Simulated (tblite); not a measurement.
C₈H₁₁NO.
Numbering: `[CH3:1][CH2:2][CH2:3][c:4]1[cH:5][cH:6][n+:7]([O-:8])[cH:9][cH:10]1` (hydrogens: H11, H12, H13 on C1; H14, H15 on C2; H16, H17 on C3; H18 on C5; H19 on C6; H20 on C9; H21 on C10)
Bond orders are those of one Lewis drawing.

Computed with GFN2-xTB (tblite), gas phase: L-BFGS steps from a force-field or distance-geometry start until the largest atomic force falls under 0.01 eV/Å.

Step 5: E = -807.5924 eV
```
atom  x, y, z in Å  |  force x, y, z in eV/Å
C1     -3.3442   -0.2188   -0.1292   -0.011   0.004   0.012
C2     -1.8603   -0.3835   -0.4292    0.039  -0.012  -0.002
C3     -0.9870    0.4216    0.5465   -0.056   0.016   0.015
C4      0.4731    0.2557    0.2509   -0.092  -0.017   0.010
C5      1.1377    1.0950   -0.6374   -0.041   0.016   0.007
C6      2.4727    0.9211   -0.9025    0.025  -0.040   0.015
N7      3.1884   -0.0702   -0.3215   -0.007   0.004  -0.005
O8      4.4091   -0.2105   -0.5725    0.105  -0.015  -0.017
C9      2.5578   -0.9054    0.5371   -0.003   0.043  -0.035
C10     1.2244   -0.7629    0.8295   -0.041   0.037  -0.010
H11    -3.6396    0.8241   -0.2157    0.002   0.019   0.004
H12    -3.9394   -0.8010   -0.8290    0.013   0.003   0.003
H13    -3.5749   -0.5566    0.8785    0.013  -0.004   0.011
H14    -1.5924   -1.4406   -0.3708    0.030   0.001   0.046
H15    -1.6608   -0.0552   -1.4508    0.042   0.043  -0.010
H16    -1.1975    0.0949    1.5675    0.015  -0.060  -0.023
H17    -1.2590    1.4775    0.4792    0.008  -0.005  -0.057
H18     0.6015    1.8959   -1.1201    0.020   0.057  -0.038
H19     3.0385    1.5491   -1.5731   -0.048   0.025  -0.018
H20     3.1883   -1.6695    0.9633   -0.039  -0.039   0.032
H21     0.7548   -1.4437    1.5197    0.028  -0.076   0.060
```

Step 6: E = -807.5938 eV
```
atom  x, y, z in Å  |  force x, y, z in eV/Å
C1     -3.3436   -0.2186   -0.1292   -0.023   0.004   0.013
C2     -1.8592   -0.3836   -0.4293   -0.008   0.001   0.004
C3     -0.9878    0.4217    0.5463   -0.072   0.016   0.029
C4      0.4702    0.2558    0.2510   -0.034  -0.004  -0.008
C5      1.1363    1.0943   -0.6367   -0.007   0.005   0.006
C6      2.4715    0.9204   -0.9018    0.053  -0.031  -0.001
N7      3.1891   -0.0699   -0.3219    0.027  -0.021   0.002
O8      4.4112   -0.2110   -0.5728    0.008   0.001  -0.001
C9      2.5563   -0.9042    0.5364    0.050   0.016  -0.028
C10     1.2228   -0.7612    0.8288   -0.014  -0.019   0.020
H11    -3.6396    0.8250   -0.2155    0.012  -0.007   0.005
H12    -3.9394   -0.8012   -0.8290    0.023   0.014   0.014
H13    -3.5745   -0.5568    0.8791    0.019   0.005  -0.010
H14    -1.5912   -1.4399   -0.3690    0.032  -0.015   0.035
H15    -1.6594   -0.0538   -1.4499    0.041   0.033  -0.025
H16    -1.1970    0.0921    1.5664    0.003  -0.039  -0.016
H17    -1.2588    1.4774    0.4765   -0.004   0.000  -0.037
H18     0.6041    1.8959   -1.1202   -0.011   0.081  -0.051
H19     3.0362    1.5492   -1.5729   -0.051   0.025  -0.017
H20     3.1861   -1.6700    0.9639   -0.062  -0.009   0.016
H21     0.7576   -1.4447    1.5200    0.017  -0.057   0.049
```

Step 7: E = -807.5950 eV
```
atom  x, y, z in Å  |  force x, y, z in eV/Å
C1     -3.3433   -0.2183   -0.1290   -0.016   0.000   0.004
C2     -1.8584   -0.3836   -0.4294   -0.040   0.008  -0.002
C3     -0.9898    0.4221    0.5465   -0.039   0.003   0.017
C4      0.4671    0.2559    0.2509    0.027  -0.006  -0.009
C5      1.1351    1.0940   -0.6361    0.019   0.006  -0.007
C6      2.4709    0.9195   -0.9012    0.047  -0.019  -0.007
N7      3.1909   -0.0701   -0.3224   -0.018  -0.015   0.009
O8      4.4131   -0.2113   -0.5729   -0.015   0.004   0.002
C9      2.5554   -0.9029    0.5356    0.055  -0.011  -0.008
C10     1.2214   -0.7602    0.8287    0.013  -0.040   0.023
H11    -3.6394    0.8257   -0.2153    0.016  -0.020   0.006
H12    -3.9389   -0.8012   -0.8288    0.020   0.016   0.015
H13    -3.5738   -0.5570    0.8795    0.020   0.009  -0.017
H14    -1.5896   -1.4397   -0.3667    0.026  -0.012   0.019
H15    -1.6573   -0.0519   -1.4495    0.032   0.014  -0.017
H16    -1.1965    0.0888    1.5653   -0.015  -0.016   0.003
H17    -1.2587    1.4774    0.4735   -0.022   0.012  -0.012
H18     0.6063    1.8974   -1.1213   -0.013   0.064  -0.038
H19     3.0331    1.5497   -1.5731   -0.046   0.023  -0.015
H20     3.1829   -1.6706    0.9648   -0.067   0.008   0.006
H21     0.7605   -1.4468    1.5212    0.013  -0.028   0.027
```

Task: Estimate the geometry and energy of step 8. (The exact step hangs on the optimiser's Hessian estimate; all steps are aligned on step 7, rigid shifts and turns removed.)

Result: E = -807.5956 eV, largest force 0.049 eV/Å
```
atom  x, y, z in Å  |  force x, y, z in eV/Å
C1     -3.3434   -0.2181   -0.1288   -0.001  -0.002  -0.003
C2     -1.8586   -0.3836   -0.4295   -0.030   0.004  -0.007
C3     -0.9916    0.4223    0.5468    0.003  -0.003   0.000
C4      0.4657    0.2557    0.2507    0.048  -0.005  -0.006
C5      1.1348    1.0940   -0.6360    0.011   0.012  -0.012
C6      2.4710    0.9186   -0.9009    0.022   0.004  -0.017
N7      3.1917   -0.0704   -0.3226   -0.011  -0.012   0.005
O8      4.4141   -0.2115   -0.5730   -0.032   0.005   0.006
C9      2.5553   -0.9023    0.5351    0.019  -0.017   0.007
C10     1.2208   -0.7602    0.8288    0.020  -0.034   0.012
H11    -3.6390    0.8258   -0.2150    0.013  -0.016   0.006
H12    -3.9383   -0.8009   -0.8285    0.007   0.009   0.006
H13    -3.5730   -0.5569    0.8795    0.016   0.007  -0.010
H14    -1.5881   -1.4396   -0.3649    0.015   0.001   0.006
H15    -1.6554   -0.0505   -1.4494    0.020  -0.003  -0.003
H16    -1.1965    0.0865    1.5648   -0.025   0.002   0.012
H17    -1.2590    1.4777    0.4714   -0.029   0.011   0.007
H18     0.6076    1.8994   -1.1225    0.001   0.028  -0.015
H19     3.0304    1.5505   -1.5736   -0.034   0.017  -0.012
H20     3.1798   -1.6709    0.9655   -0.045  -0.002   0.009
H21     0.7626   -1.4485    1.5224    0.013  -0.008   0.010
```

The energy changes by -0.0006 eV. The first-order estimate −F·Δx gives -0.0009 eV and the mean of the old and new forces, exact on a quadratic surface, -0.0006 eV. The step makes an angle of 53° with the force vector and moves no atom by more than 0.003 Å.

The cost below is that of the whole relaxation. Hardware: one thread of an Arm Neoverse N1, shared host with 64 logical CPUs at a one-minute load of 51. Cost: 0.46 s wall.
